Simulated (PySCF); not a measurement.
A PySCF script (with the pyscf-properties extension) for the NMR shieldings of SMILES C#CCC(=C)/C=[C](\F)[GeH2][F], C7H8F2Ge, on a GFN2-xTB geometry:

```python
import basis_set_exchange as bse
import numpy as np
from pyscf import gto, dft
from pyscf.prop import nmr

atoms = """
C     2.416396    1.788469   -0.655327
C     2.160065    0.688123   -0.262805
C     1.805284   -0.648720    0.177345
C     0.625114   -1.157294   -0.613069
C     0.735450   -2.219140   -1.411854
C    -0.643509   -0.452816   -0.525234
C    -1.044059    0.483622    0.337024
F    -0.261335    0.928433    1.353244
Ge   -2.789127    1.367002    0.328783
F    -3.618944    0.592508   -0.999997
H     2.665184    2.754291   -0.979568
H     1.566937   -0.619071    1.244145
H     2.661717   -1.311939    0.031985
H     1.657671   -2.767099   -1.504012
H    -0.097564   -2.583144   -1.989053
H    -1.386189   -0.733529   -1.262238
H    -2.788908    2.818919   -0.057789
H    -3.672940    1.077701    1.512005
"""
names = dict.fromkeys(["C", "F", "Ge", "H"], "pcSseg-1")
basis = {el: gto.basis.parse(bse.get_basis(n, elements=[el], fmt="nwchem")) for el, n in names.items()}
mol = gto.M(atom=atoms, basis=basis, charge=0, verbose=0)
mf = dft.RKS(mol, xc="PBE0")
mf.grids.level = 2
mf.grids.alignment = dft.numint.BLKSIZE   # the property module wants whole blocks of grid points
mf.conv_tol = 1e-9
mf.kernel()

calc = nmr.RKS(mf)   # GIAO
C = mf.mo_coeff
Co = C[:, mf.mo_occ > 0]
resp = mf.gen_response(singlet=True, hermi=2)
def vind(x):   # induced exchange potential for any number of trial vectors
    d = np.einsum("pi,xij,qj->xpq", C, 2 * x.reshape(-1, C.shape[1], Co.shape[1]), Co, optimize=True)
    return np.einsum("xpq,pi,qj->xij", resp(d - d.transpose(0, 2, 1)), C, Co, optimize=True).ravel()
mo1, _ = nmr.rhf.solve_mo1(calc, with_cphf=vind)
sigma = calc.kernel(mo1)
for i, s in enumerate(sigma):   # ppm
    w = np.linalg.eigvalsh((s + s.T) / 2)
    print("%2d %-2s iso %8.1f  s11 %8.1f  s22 %8.1f  s33 %8.1f" % (i, mol.atom_pure_symbol(i), w.mean(), *w))
```

Q: What does it print?

A: 
```
 0 C  iso    110.7  s11     37.4  s22     43.4  s33    251.4
 1 C  iso    100.1  s11      1.6  s22      3.6  s33    294.9
 2 C  iso    157.6  s11    145.6  s22    156.1  s33    171.2
 3 C  iso     39.4  s11    -77.0  s22     39.9  s33    155.2
 4 C  iso     60.3  s11    -36.3  s22     74.3  s33    142.9
 5 C  iso     57.6  s11    -56.2  s22     86.6  s33    142.4
 6 C  iso     18.8  s11    -49.2  s22     45.0  s33     60.7
 7 F  iso    283.5  s11    165.9  s22    246.6  s33    438.1
 8 Ge iso   1360.3  s11   1225.7  s22   1346.6  s33   1508.5
 9 F  iso    433.1  s11    396.1  s22    419.4  s33    483.8
10 H  iso     30.3  s11     24.8  s22     25.6  s33     40.5
11 H  iso     28.0  s11     25.0  s22     27.0  s33     31.9
12 H  iso     28.7  s11     24.2  s22     27.7  s33     34.2
13 H  iso     26.4  s11     23.5  s22     25.0  s33     30.6
14 H  iso     26.3  s11     23.6  s22     24.8  s33     30.7
15 H  iso     25.5  s11     21.8  s22     23.4  s33     31.2
16 H  iso     26.1  s11     20.0  s22     21.2  s33     37.0
17 H  iso     26.1  s11     19.8  s22     21.2  s33     37.2
```

These numbers come from an equivalent density-fitted implementation of the same equations, which agrees with the script to about 0.01 ppm for H and up to a few tenths of a ppm for heavy atoms, so last digits may differ.

Relativistic effects, spin–orbit coupling among them, are left out; they matter for Ge and for the light atoms bonded to it.

Size and cost of the density-fitted run: 234 basis functions, 100 s wall time on 1 thread of an Arm Neoverse N1, shared host; peak memory 0.97 GiB.
